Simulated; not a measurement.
# A correction line for wB97X-V/def2-TZVPP: atomisation enthalpy at 298 K

The atomisation enthalpy at 298 K in kJ/mol of 7 fluorocarbon molecules: x at wB97X-V/def2-TZVPP, y from tabulated heats of molecules and atoms (Active Thermochemical Tables, CRC Handbook of Chemistry and Physics). Shapes, held fixed at every level: PBE0-D4/def2-TZVP. Flexible molecules stand in one conformer, not always the lowest. Computed values hold a harmonic thermal term (PBE0-D4/def2-TZVP) and the atoms' spin-orbit lowering. Programs: an electronic-structure code.

| molecule | x (kJ/mol) | y (kJ/mol) |
| --- | --- | --- |
| C2H2F2 (vinylidene fluoride) | 2380 | 2361 |
| C2HF3 (trifluoroethylene) | 2393 | 2378 |
| C2H4F2 (1,2-difluoroethane) | 2916 | 2915 |
| C2H3F3 (1,1,2-trifluoroethane) | 3001 | ? |
| C2H3F3 (1,1,1-trifluoroethane) | 3085 | 3070 |
| C2HF5 (pentafluoroethane) | 3177 | 3149 |
| C3H3F3 (3,3,3-trifluoropropene) | 3672 | 3657 |

**Question.** Fit y = c + s·x to the known rows and predict y for C2H3F3 (1,1,2-trifluoroethane).

**Answer.** 
1. Means of the 6 rows: x = 2937.17, y = 2921.7.
2. Σ(Δx)² = 1226355, Σ(Δx·Δy) = 1225169, so the slope is 1225169/1226355 = 0.99903.
3. Intercept: 2921.7 − (0.99903) × 2937.17 = -12.6. The largest residual of the fit is 14.
4. C2H3F3 (1,1,2-trifluoroethane): -12.6 + 0.99903 × 3001 = 2985 kJ/mol.

The tabulated heats give 3057 kJ/mol, so the prediction is off by -72 kJ/mol, more than the largest residual. Uncorrected, wB97X-V/def2-TZVPP misses C2H3F3 (1,1,2-trifluoroethane) by -56 kJ/mol, and the other rows by 16 on average. With references in doubt, neither the misses nor the line can be laid on the level alone. Left out in turn, the other rows are missed by 7 kJ/mol on average, so the withheld one doesn't follow the line. The heats of C2H3F3 (1,1,1-trifluoroethane), C2HF5 (pentafluoroethane), C3H3F3 (3,3,3-trifluoropropene) come from older tables and can be uncertain by 10 kJ/mol or more. The tabulated values of C2H2F2, C2HF3, C2H3F3 (1,1,2-trifluoroethane) are in doubt (older tables, estimates, or at odds with other calculations) and kept here.

Wall times with 6 to 9 atoms in the input: wB97X-V/def2-TZVPP single point (7 runs), 2.6 to 6 s each; PBE0-D4/def2-TZVP vibrational analysis (7 runs), 32 s to 2 min each. They ran on 2 to 4 threads of Arm Neoverse V1 or Arm Neoverse V2 (where recorded). Launch command of the longest: `dft run in.yaml --threads 4 --pin off --events-out ev --progress --plain --max-ram 10444MiB`. Each time covers all that its run computed. Some hosts were shared with other jobs. The program was a development build.
